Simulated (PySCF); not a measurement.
The group X on SiH2(OH)-X is varied. Isolated molecules, 0 K electronic values unless said otherwise. One relaxed conformer stands for each flexible species; it need not be the lowest. Strings in code marks are SMILES.

A: X = AlH2 (`[SiH2]([AlH2])O`)
B: X = silyl (`O[SiH2][SiH3]` (H–O–Si–Si torsion 59°))
C: X = methylamino
D: X = formyl (`C(=O)[SiH2]O` (O–C–Si–O torsion 0°, C–Si–O–H torsion 0°))
E: X = carbamoyl
F: X = difluoromethyl (`C(F)(F)[SiH2]O` (H–O–Si–C torsion 51°, O–Si–C–F torsion -53°))

Q: Rank these by LUMO (lowest first), as PBE-D3(BJ)/def2-TZVP // PBE0-D4/def2-TZVP run with PySCF gives it.

A: D (-2.99 eV), A (-2.86 eV), E (-1.40 eV), B (-1.32 eV), F (-1.04 eV), C (-0.21 eV)
